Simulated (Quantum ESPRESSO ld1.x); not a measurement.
Values are calculated unless marked as measured or tabulated.
N I, configuration [He] 2s2 2p3. Level of theory: Dirac Kohn-Sham, PW91, spin-unpolarised, spherical densities, point nucleus; open shells are shared between the two j in proportion to 2j + 1; speed of light set to 685.18 atomic units (5 times the physical value, a model run) (ld1.x of Quantum ESPRESSO 7.5).

Radial electron density D(r) = 4 pi r^2 rho(r):

| r (bohr) | D(r) (e/bohr) |
|---|---|
| 0.01674 | 0.5774 |
| 0.02078 | 0.8405 |
| 0.02558 | 1.191 |
| 0.03175 | 1.683 |
| 0.03909 | 2.302 |
| 0.04851 | 3.109 |
| 0.05973 | 4.032 |
| 0.07413 | 5.087 |
| 0.09127 | 6.087 |
| 0.1133 | 6.932 |
| 0.1395 | 7.355 |
| 0.1731 | 7.202 |
| 0.2131 | 6.425 |
| 0.2645 | 5.120 |
| 0.3257 | 3.747 |
| 0.4042 | 2.672 |
| 0.4976 | 2.283 |
| 0.6176 | 2.535 |
| 0.7604 | 3.065 |
| 0.9437 | 3.423 |
| 1.162 | 3.279 |
| 1.442 | 2.632 |
| 1.776 | 1.787 |
| 2.204 | 0.9909 |
| 2.713 | 0.4656 |
| 3.367 | 0.1750 |
| 4.146 | 0.05679 |
| 5.145 | 0.01383 |

D(r) has 2 maxima, at r = 0.148, 0.990 bohr, and minima at 0.506 bohr, inside which lie 2.17 electrons.

The run behind this took 0.64 s (wall time) on one thread (processor not recorded).
